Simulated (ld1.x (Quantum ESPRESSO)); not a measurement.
**Configuration tests for Pr (Z = 59) (ultrasoft)**

| Property | Result |
| --- | --- |
| Element | praseodymium (Pr) |
| Generator | ld1.x (Quantum ESPRESSO) 7.5 |
| Type | ultrasoft |
| Functional | PBE |
| Relativity | non-relativistic |
| Frozen core | [Kr] 4d10 |
| Valence charge | 13 |
| Reference configuration | 4f3 5s2 5p6 5d0 6s2 6p0 |
| Partial waves | 5s (bound): rcut 2.05, rcutus 2.40 bohr; 6s (bound): rcut 2.05, rcutus 2.40 bohr; 5p (bound): rcut 2.35, rcutus 2.65 bohr; 6p (bound, empty): rcut 2.35, rcutus 2.65 bohr; 5d (bound, empty): rcut 3.65, rcutus 4.05 bohr; 5d channel at 0.75 Ry: rcut 3.65, rcutus 4.05 bohr; 4f (bound): rcut 1.20, rcutus 1.35 bohr; 4f channel at 0.3 Ry: rcut 1.20, rcutus 1.35 bohr |
| Local potential | all-electron potential smoothed inside 1.00 bohr (lloc = -1) |
| Core correction | a·sin(br)/r model core inside 0.90 bohr |
| Augmentation charge | PSQ, radius 1.25 bohr |

Energies are relative to the spin-unpolarised reference configuration 4f3 5s2 5p6 5d0 6s2 6p0; without spin polarisation the order of configurations can differ from experiment. Not all tests gave a result: test run stopped at test 5 of 7 (negative rho).

Its overlap operator is not positive definite in a basis up to 400 Ry (lowest eigenvalue s -1.53, p -0.34), so the file is unfit for use: the generalised eigenproblem breaks down once the basis is large enough, and its test numbers describe a broken file.

```json
{"valence configuration": "4f3 5s2 5p6 5d0 6s1 6p0", "charge": "+1", "ΔE all-electron (eV)": "5.437", "error AE − PS (meV)": "+0.1"}
{"valence configuration": "4f3 5s2 5p6 5d0 6s0 6p0", "charge": "+2", "ΔE all-electron (eV)": "15.546", "error AE − PS (meV)": "-0.4"}
{"valence configuration": "4f2 5s2 5p6 5d0 6s0 6p0", "charge": "+3", "ΔE all-electron (eV)": "40.159", "error AE − PS (meV)": "-1098"}
{"valence configuration": "4f3 5s2 5p5 5d0 6s2 6p0", "charge": "+1", "ΔE all-electron (eV)": "25.818", "error AE − PS (meV)": "-73"}
```

These tests converged, but a pseudo level misses the all-electron one widely, so the file describes the atom poorly there or has found another state: 4f2 5s2 5p6 5d0 6s0 6p0: 4f by 2.4 eV.

The ghost test of this file was not conclusive.

Run time: the run behind this needed 1.5 s of wall time on one thread (processor not recorded).
